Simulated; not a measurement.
`C=CCCl` + `FC1O[SiH2]1` → `FC1(CCl)O[SiH2]1` + `C=C`  (formal exchange of groups at a C–C bond)

Program: an electronic-structure code. Geometries: PBE0-D4/def2-TZVP. ΔE: electronic, gas phase. CBS: MP2 limit from def2 TZ/QZ plus the TZ coupled-cluster correction, frozen cores. This one scheme is used for every species. DFT in def2-TZVPP. B3LYP here is the variant with VWN-RPA as its local correlation; programs differ in this. Each species was taken in one conformer, which may not be the lowest.

`C=CCCl`:

Z-matrix (Å, degrees):
```
C
C 1 1.483
Cl 1 1.795 2 111.0
H 1 1.089 2 111.7 3 -119.4
H 1 1.090 2 111.8 3 117.6
C 2 1.325 1 123.4 3 119.5
H 2 1.087 1 116.1 3 -60.9
H 6 1.083 2 121.5 1 178.8
H 6 1.085 2 121.4 1 -1.1
```

`FC1O[SiH2]1`:

```xyz
7

F     0.550    1.757    0.696
C     0.029    0.887   -0.210
O     0.978   -0.065   -0.660
Si   -0.214   -0.866    0.212
H    -0.444    1.448   -1.015
H     0.180   -1.380    1.539
H    -1.080   -1.781   -0.561
```

`FC1(CCl)O[SiH2]1`:

Z-matrix (Å, degrees):
```
C
C 1 1.492
Si 1 1.829 2 126.9
F 1 1.361 2 111.1 3 -159.9
O 1 1.417 2 115.9 3 71.6
Cl 2 1.782 1 112.2 3 -136.2
H 2 1.089 1 110.1 3 -16.6
H 2 1.089 1 109.8 3 104.3
H 3 1.479 1 123.1 2 5.6
H 3 1.476 1 120.6 2 -158.6
```

`C=C`:

```xyz
6

C     0.654   -0.032    0.092
C    -0.654    0.032   -0.092
H     1.098    0.088    1.074
H     1.337   -0.206   -0.733
H    -1.098   -0.088   -1.074
H    -1.337    0.206    0.733
```

```json
{"level": "PBE-D4", "ΔE (kcal/mol)": "-0.6", "difference from CCSD(T)/CBS": "0.9"}
{"level": "r2SCAN-D4", "ΔE (kcal/mol)": "-1.5", "difference from CCSD(T)/CBS": "0.0"}
{"level": "PBE0-D4", "ΔE (kcal/mol)": "-0.8", "difference from CCSD(T)/CBS": "0.7"}
{"level": "B3LYP-D4", "ΔE (kcal/mol)": "-1.0", "difference from CCSD(T)/CBS": "0.5"}
{"level": "ωB97X-V", "ΔE (kcal/mol)": "-1.4", "difference from CCSD(T)/CBS": "0.1"}
{"level": "ωB97M-V", "ΔE (kcal/mol)": "-1.6", "difference from CCSD(T)/CBS": "-0.1"}
{"level": "PBE", "ΔE (kcal/mol)": "0.0", "difference from CCSD(T)/CBS": "1.5"}
{"level": "PBE0", "ΔE (kcal/mol)": "-0.3", "difference from CCSD(T)/CBS": "1.2"}
{"level": "B3LYP", "ΔE (kcal/mol)": "0.0", "difference from CCSD(T)/CBS": "1.5"}
{"level": "HF/def2-TZVPP", "ΔE (kcal/mol)": "-0.5", "difference from CCSD(T)/CBS": "1.0"}
{"level": "SCS-MP2/def2-TZVPP", "ΔE (kcal/mol)": "-1.0", "difference from CCSD(T)/CBS": "0.5"}
{"level": "CCSD/def2-TZVPP", "ΔE (kcal/mol)": "-1.3", "difference from CCSD(T)/CBS": "0.2"}
{"level": "CCSD(T)/def2-TZVPP", "ΔE (kcal/mol)": "-1.5", "difference from CCSD(T)/CBS": "0.0"}
{"level": "SCS-MP2/def2-QZVPP", "ΔE (kcal/mol)": "-0.9", "difference from CCSD(T)/CBS": "0.6"}
{"level": "MP2/CBS(def2)", "ΔE (kcal/mol)": "-1.3", "difference from CCSD(T)/CBS": "0.2"}
{"level": "CCSD/CBS(def2)", "ΔE (kcal/mol)": "-1.3", "difference from CCSD(T)/CBS": "0.2"}
{"level": "CCSD(T)/CBS", "ΔE (kcal/mol)": "-1.5", "difference from CCSD(T)/CBS": "0"}
```

Largest T1 diagnostic among the species: 0.015.

In def2-TZVPP, CCSD(T) changes the Hartree–Fock value by −1.0 kcal/mol (the triples alone add −0.2 kcal/mol) and MP2 changes it by −0.8 kcal/mol. The D4 term adds −1.0 kcal/mol with B3LYP and −0.6 kcal/mol with PBE0; it sums over pairs of atoms, weighted by their polarisabilities, and B3LYP, whose exchange is more repulsive, gets the larger term.

CCSD(T)/CBS has its own doubt, a few kJ/mol and more with outer-core shells, so smaller differences from it don't rank the levels.

Wall times of runs on species here (6 to 10 atoms): PBE-D4/def2-TZVPP single point (4 runs), 0.65 to 3.1 s each; B3LYP-D4/def2-TZVPP single point (4 runs), 0.85 to 6 s each; wB97X-V/def2-TZVPP single point (4 runs), 1.5 to 9.5 s each; wB97M-V/def2-TZVPP single point (4 runs), 2 to 14 s each; PBE0-D4/def2-TZVP relaxation (4 runs), 2.9 to 36 s each; PBE0-D4/def2-TZVP vibrational analysis (3 runs), 12 to 78 s each. They ran on 2 to 4 threads of AMD EPYC 7R13 or Arm Neoverse V1. The hosts were shared with other jobs. The program was a development build.
